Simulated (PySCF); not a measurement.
**Orbital picture of AtN⁻**

PBE0 at R = 3.083 Å; At def2-SVPD with ECP60, N def2-SVPD; scalar-relativistic core potentials (PySCF 2.14). State: ⁴Σ⁻ (quartet), unpaired electrons σ ↑, π ↑↑. Only the outer orbitals are listed, counted within each symmetry, core potentials removing the inner ones.

```csv
spin,orbital,occ.,ε (eV),on At (%),main shells (%)
α,5σ,1,-17.02,1,99 N s
α,6σ,1,-14.30,99,99 At s
α,3π,1,-4.86,1,98 N p
α,3π,1,-4.86,1,98 N p
α,7σ,1,-4.78,9,"91 N p, 8 At p"
α,4π,1,-1.32,99,99 At p
α,4π,1,-1.32,99,99 At p
α,8σ,1,-1.02,93,91 At p
α,9σ,0,4.62,102,"84 At p, 19 At s"
α,5π,0,4.76,100,100 At p
α,5π,0,4.76,100,100 At p
β,5σ,1,-14.17,99,99 At s
β,6σ,1,-11.31,2,98 N s
β,7σ,1,-1.39,88,"88 At p, 14 N p"
β,3π,1,-1.28,99,99 At p
β,3π,1,-1.28,99,99 At p
β,8σ,0,2.85,26,"71 N p, 13 At p"
β,4π,0,2.94,11,89 N p
β,4π,0,2.94,11,89 N p
```

Task: Which are the highest filled and the lowest empty level, where do they sit, and how wide is the gap?

Result: Highest filled α 8σ at -1.02 eV (in %: 91 At p); lowest empty β 8σ at 2.85 eV (in %: 71 N p, 13 At p); the gap at PBE0 is 3.87 eV. An empty level above zero is unbound, and its energy depends on the basis.

- bond order (Mayer): 0.31
- ⟨S²⟩: 3.758
- charge on At (Mulliken, basis-dependent): -0.90
- charge on At (Löwdin, basis-dependent): -0.86
- dipole moment (positive dipole points towards N; it is taken about the centre of mass and depends on that origin): -0.97 D
- polarisability along the bond: 121.0 bohr³
- polarisability across the bond: 73.4 bohr³

Shares are Mulliken populations and can fall outside 0 to 100 %.

Spin–orbit coupling is left out, which matters for elements this heavy, above all for dissociation energies. The state is the lowest determinant that a PBE0 search found; another state may lie lower at other levels.
